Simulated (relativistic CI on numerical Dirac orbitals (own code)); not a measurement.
Calculated at this level of theory: Dirac-Coulomb-Breit CI, separate exchange-only KLI orbitals for each configuration, model QED (radiative potential, 1s self-energy scaled to tabulated hydrogen-like ionisation energies up to Z = 110 and extrapolated), unscaled Slater integrals (own radial code, finite nucleus).

CI space (outside the closed core [Kr] 4d10 4f14): 5s²5p⁶5d³, 5s²5p⁶5d²5f, 5s²5p⁵5d⁴, 5s²5p⁶5d²5g, 5s²5p⁶5d²6s, 5s²5p⁵5d³5f, 5s5p⁶5d⁴, 5s²5p⁶5d5f6s, 5s²5p⁵5d³5g, 5s²5p⁶5d²6p, 5s5p⁶5d³5f, 5s²5p⁶5d5f5g, 5s²5p⁶5d²6d, 5s5p⁶5d³5g, 5s²5p⁶5d²7s, 5s²5p⁶5d²6g, 5s5p⁶5d³6s, 5s²5p⁶5d²8s, 5s²5p⁶5d5f², 5s²5p⁶5f³, 5s²5p⁶5f²5g, 5s²5p⁶5f²6s, 5s²5p⁵5d5f³, 5s²5p⁶5d6s², 5s²5p⁶5f6s², 5s²5p⁶5g6s², 5s²5p⁵5d5f6s², 5s5p⁶5d²6s², 5s5p⁶5d5f6s², 5s5p⁶5d5g6s², 5s5p⁵5d²5f6s². Double excitations out of closed p, d and f shells are left out; levels of such configurations are missing from the list, as are those of other unlisted configurations, and high levels can miss mixing partners. These lack a partner that the ground configuration has and come out too high: 5s²5p⁵5d³5g, 5s²5p⁶5d²6p, 5s5p⁶5d³5f, 5s²5p⁶5d²6d, 5s5p⁶5d³5g.

At this charge energies of transitions that change n are usually good to better than 1 %, and those within a shell (Δn = 0) to a few per cent.

Outline of the computed level scheme of Mc XLV. Lowest level of each configuration: 5s²5p⁶5d³ ²D3/2 at 0.000 eV; 5s²5p⁵5d⁴ ⁴P°3/2 at 179.915 eV; 5s²5p⁶5d²5f ⁴H°7/2 at 265.587 eV.

Some strong electric-dipole decays among the lowest 45 levels: 5s²5p⁵5d⁴ ⁴D°1/2 → 5s²5p⁶5d³ ²D3/2 (1.3e+12 s⁻¹); 5s²5p⁵5d⁴ ²D°3/2 → 5s²5p⁶5d³ ²D3/2 (7.9e+11 s⁻¹); 5s²5p⁵5d⁴ ²F°5/2 → 5s²5p⁶5d³ ²D3/2 (5.9e+11 s⁻¹); 5s²5p⁵5d⁴ ⁴P°1/2 → 5s²5p⁶5d³ ⁴P3/2 (2.2e+10 s⁻¹); 5s²5p⁵5d⁴ ⁴P°3/2 → 5s²5p⁶5d³ ²D3/2 (2.0e+10 s⁻¹); 5s²5p⁵5d⁴ ⁴D°1/2 → 5s²5p⁶5d³ ⁴P1/2 (1.9e+10 s⁻¹); 5s²5p⁵5d⁴ ⁴F°9/2 → 5s²5p⁶5d³ ²H9/2 (1.5e+10 s⁻¹); 5s²5p⁵5d⁴ ⁴D°7/2 → 5s²5p⁶5d³ ⁴F5/2 (1.3e+10 s⁻¹).

LS names give the leading component of a level, which can be under half, so a name can repeat, a term be missing and a line seem to break the LS rules.

Timing: the run behind this took 9.8 s (wall time) on one thread of Arm Neoverse V2. The host was shared with other jobs.
